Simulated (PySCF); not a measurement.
Isomers of C3H6Se, mass 121.963 u with the commonest isotopes. Level of theory: PBE0-D3(BJ)/def2-SVP geometry optimisation, gas phase in PySCF 2.14.0. One conformer each, none proved a minimum here; rigid rotors.

Question: Order these by radius of gyration √(Σ m r²/M), largest first.
A. `[CH2:1]=[CH:2][Se:3][CH3:4]` with C1–C2–Se3–C4 -171°
B. `[CH2:1]=[CH:2][CH2:3][SeH:4]` with C1–C2–C3–Se4 -117°, C2–C3–Se4–H 58°
C. `[SeH:1][CH:2]1[CH2:3][CH2:4]1` with H–Se1–C2–C3 142°

Answer: B (1.522 Å), C (1.350 Å), A (1.303 Å).

Question: Order these by rotational constant A, smallest first.
A. `[CH2:1]=[CH:2][Se:3][CH3:4]` with C1–C2–Se3–C4 -171°
B. `[CH2:1]=[CH:2][CH2:3][SeH:4]` with C1–C2–C3–Se4 -117°, C2–C3–Se4–H 58°
C. `[SeH:1][CH:2]1[CH2:3][CH2:4]1` with H–Se1–C2–C3 142°

Answer: A (11530 MHz), C (15471 MHz), B (18194 MHz).

Question: Order these by rotational constant B, largest first.
A. `[CH2:1]=[CH:2][Se:3][CH3:4]` with C1–C2–Se3–C4 -171°
B. `[SeH:1][CH:2]1[CH2:3][CH2:4]1` with H–Se1–C2–C3 142°
C. `[CH2:1]=[CH:2][CH2:3][SeH:4]` with C1–C2–C3–Se4 -117°, C2–C3–Se4–H 58°

Answer: A (3060 MHz), B (2521 MHz), C (1912 MHz).

```tsv
SMILES	point group	Ia (u·Å²)	Ib (u·Å²)	Ic (u·Å²)	κ	μa (D)	μb (D)	μc (D)
C=CC[SeH]	C1	27.78	264.36	272.83	-0.99	1.10	0.14	0.35
C=C[Se]C	–	43.83	165.15	205.23	-0.87	0.59	1.29	0.00
[SeH]C1CC1	–	32.67	200.49	211.68	-0.98	1.19	0.61	0.36
```

Cost: 3 timed runs behind this (PBE0-D3(BJ)/def2-SVP geometry optimisation; inputs of 10 atoms) needed 14 to 28 s of wall time each, on one thread of AMD EPYC 7B13 (where recorded). Some hosts were shared with other jobs.
